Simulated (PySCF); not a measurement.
# A survey of 15N NMR shifts

Theoretical values (PySCF 2.14.0 with density-fitted response routines): PBE0/pcSseg-1 with gauge-including orbitals, geometry from GFN2-xTB. One conformer, non-relativistic, one averaged value for each set of equivalent atoms, isolated molecule.

Shieldings were converted by a linear fit to measured shifts: 15N: δ = -148.07 − 0.921σ (rms 6.3 ppm, 71 shifts vs CH3NO2, solution or neat liquid). Occasional misses reach two or three times the rms, and more in compound classes unlike the fitted ones.

Task: Give the 15N shifts of `CC(C)N(N)C1CC1`, `[SiH3]/C=P\N1CCCC1`, `C=CC[C@H](N)CCN`, `C=CCNN(C)CC`, `CC/C=N\NC(C)C`, `C=CCN(N)C(C)C`, `C=CN(CCC)NC`, `CCNN1CCCC1`.

Result: 
```json
{"compound": "[CH3:1][CH:2]([CH3:3])[N:4]([NH2:5])[CH:6]1[CH2:7][CH2:8]1", "environment": "N4: nitrogen bonded to O or N", "δ (ppm)": "-296.1"}
{"compound": "[CH3:1][CH:2]([CH3:3])[N:4]([NH2:5])[CH:6]1[CH2:7][CH2:8]1", "environment": "N5: nitrogen bonded to O or N", "δ (ppm)": "-312.1"}
{"compound": "[SiH3]/C=P\\N1CCCC1", "environment": "nitrogen bonded to 2 C, P, in a 5-membered ring", "δ (ppm)": "-265.4"}
{"compound": "[CH2:1]=[CH:2][CH2:3][C@H:4]([NH2:5])[CH2:6][CH2:7][NH2:8]", "environment": "N5: amine nitrogen", "δ (ppm)": "-350.4"}
{"compound": "[CH2:1]=[CH:2][CH2:3][C@H:4]([NH2:5])[CH2:6][CH2:7][NH2:8]", "environment": "N8: amine nitrogen", "δ (ppm)": "-358.7"}
{"compound": "[CH2:1]=[CH:2][CH2:3][NH:4][N:5]([CH3:6])[CH2:7][CH3:8]", "environment": "N4: nitrogen bonded to O or N", "δ (ppm)": "-279.1"}
{"compound": "[CH2:1]=[CH:2][CH2:3][NH:4][N:5]([CH3:6])[CH2:7][CH3:8]", "environment": "N5: nitrogen bonded to O or N", "δ (ppm)": "-301.2"}
{"compound": "[CH3:1][CH2:2]/[CH:3]=[N:4]\\[NH:5][CH:6]([CH3:7])[CH3:8]", "environment": "N4: imine nitrogen", "δ (ppm)": "-54.1"}
{"compound": "[CH3:1][CH2:2]/[CH:3]=[N:4]\\[NH:5][CH:6]([CH3:7])[CH3:8]", "environment": "N5: nitrogen bonded to O or N", "δ (ppm)": "-259.6"}
{"compound": "[CH2:1]=[CH:2][CH2:3][N:4]([NH2:5])[CH:6]([CH3:7])[CH3:8]", "environment": "N4: nitrogen bonded to O or N", "δ (ppm)": "-311.6"}
{"compound": "[CH2:1]=[CH:2][CH2:3][N:4]([NH2:5])[CH:6]([CH3:7])[CH3:8]", "environment": "N5: nitrogen bonded to O or N", "δ (ppm)": "-316.4"}
{"compound": "[CH2:1]=[CH:2][N:3]([CH2:4][CH2:5][CH3:6])[NH:7][CH3:8]", "environment": "N3: nitrogen bonded to O or N", "δ (ppm)": "-266.6"}
{"compound": "[CH2:1]=[CH:2][N:3]([CH2:4][CH2:5][CH3:6])[NH:7][CH3:8]", "environment": "N7: nitrogen bonded to O or N", "δ (ppm)": "-307.9"}
{"compound": "[CH3:1][CH2:2][NH:3][N:4]1[CH2:5][CH2:6][CH2:7][CH2:8]1", "environment": "N3: nitrogen bonded to O or N", "δ (ppm)": "-265.0"}
{"compound": "[CH3:1][CH2:2][NH:3][N:4]1[CH2:5][CH2:6][CH2:7][CH2:8]1", "environment": "N4: nitrogen bonded to O or N", "δ (ppm)": "-300.7"}
```

Timing: 8 timed runs behind this (PBE0/pcSseg-1 NMR shielding; inputs of 20 to 22 atoms) took 23 s to 2.5 min of wall time each (median 46 s), on one thread of Arm Neoverse V1 (where recorded). Some hosts were shared with other jobs.
